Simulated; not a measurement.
`F[CH2][ZnH]` + `OCF` → `FC[O][ZnH]` + `CF`  (ligand exchange at a Zn–C bond)

Computed with an electronic-structure code on PBE0-D4/def2-TZVP structures; ΔE is electronic, products minus reactants. CCSD(T)/CBS adds triple-zeta CCSD(T) − MP2 to the extrapolated MP2 energy (def2 sets, frozen cores). This one scheme is used for every species. Scalar relativity is left out up to krypton. Each species was taken in one conformer, which may not be the lowest.

```json
{"species": "`F[CH2][ZnH]`", "CCSD(T)/CBS(def2) energy (Eh)": "-1917.98456"}
{"species": "`OCF`", "CCSD(T)/CBS(def2) energy (Eh)": "-214.81254"}
{"species": "`FC[O][ZnH]`", "CCSD(T)/CBS(def2) energy (Eh)": "-1993.20269"}
{"species": "`CF`", "CCSD(T)/CBS(def2) energy (Eh)": "-139.63461"}
```

(1) Work out ΔE.

Largest T1 diagnostic among the species: 0.016.

Results:

(1) ΔE = (-1993.20269) + (-139.63461) − (-1917.98456) − (-214.81254) = -0.04020 Eh = -105.5 kJ/mol.

From PBE to PBE0 (25 % exact exchange), in def2-TZVPP and without D4, ΔE moves by −4.5 kJ/mol. In def2-TZVPP, CCSD(T) changes the Hartree–Fock value by +12.0 kJ/mol (the triples alone add +0.6 kJ/mol) and MP2 by +11.2 kJ/mol.

Wall times of runs on species here (5 to 7 atoms): PBE0-D4/def2-TZVPP single point (4 runs), 0.55 to 3 s each on 2 to 4 threads; PBE0-D4/def2-TZVP vibrational analysis (3 runs), 7.5 to 54 s each on 2 threads. They ran on Arm Neoverse V1 or Intel Xeon Platinum 8175M (where recorded). Some hosts were shared, so the times are rough. The program was a development build.
